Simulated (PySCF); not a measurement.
Zero-point energy (kcal/mol) of eight silicon and germanium compounds: PBE-D3(BJ) beside r2SCAN-D4, computed with PySCF for isolated molecules in the bases named; differences from unrounded values. The eight are the first of their class met in an unordered collection, after screening for sound electronic states; none was chosen by its value. Each level has its own optimised geometry.

| molecule | basis | r2SCAN-D4 |
|---|---|---|
| 3-silyloxypropanenitrile (C₃H₇NOSi), SMILES N#CCCO[SiH3] | def2-SVP | 59.22 |
| C₃H₆OSi, SMILES [Si@@H](C#C)(O)C | def2-SVP | 49.20 |
| ClFH₅NSi₂, SMILES N[Si@@H](Cl)[SiH2]F | def2-SVP | 35.84 |
| B(Cl)(Me)(OSiH3) (CH6BClOSi), SMILES CB(Cl)O[SiH3] | def2-SVP | 45.05 |
| FH₅O₃Si₂, SMILES O[Si](O)(O)[SiH2]F | def2-SVP | 39.48 |
| C₄H₆OSi, SMILES O=C1CC=C[SiH2]1 | def2-SVP | 53.56 |
| Si(Cl)2(F)(SiH3) (Cl2FH3Si2), SMILES F[Si]([SiH3])(Cl)Cl | def2-SVP | 19.92 |
| C3H13NSi2, SMILES CNC(C)([SiH3])[SiH3] | def2-SVP | 93.67 |

Q: Estimate the PBE-D3(BJ) values and say how PBE-D3(BJ) differs from r2SCAN-D4 over the set. (Estimate from the structure and the level; the computed values follow.)

A: 
```csv
molecule,PBE-D3(BJ),difference
"3-silyloxypropanenitrile (C₃H₇NOSi), SMILES N#CCCO[SiH3]",57.59,-1.63
"C₃H₆OSi, SMILES [Si@@H](C#C)(O)C",48.01,-1.19
"ClFH₅NSi₂, SMILES N[Si@@H](Cl)[SiH2]F",34.90,-0.95
"B(Cl)(Me)(OSiH3) (CH6BClOSi), SMILES CB(Cl)O[SiH3]",43.85,-1.20
"FH₅O₃Si₂, SMILES O[Si](O)(O)[SiH2]F",38.41,-1.07
"C₄H₆OSi, SMILES O=C1CC=C[SiH2]1",52.18,-1.39
"Si(Cl)2(F)(SiH3) (Cl2FH3Si2), SMILES F[Si]([SiH3])(Cl)Cl",19.37,-0.55
"C3H13NSi2, SMILES CNC(C)([SiH3])[SiH3]",91.12,-2.55
```
PBE-D3(BJ) lies below r2SCAN-D4 in 8 and above it in 0 of the eight; the mean signed difference is -1.32 and the largest -2.55 kcal/mol.
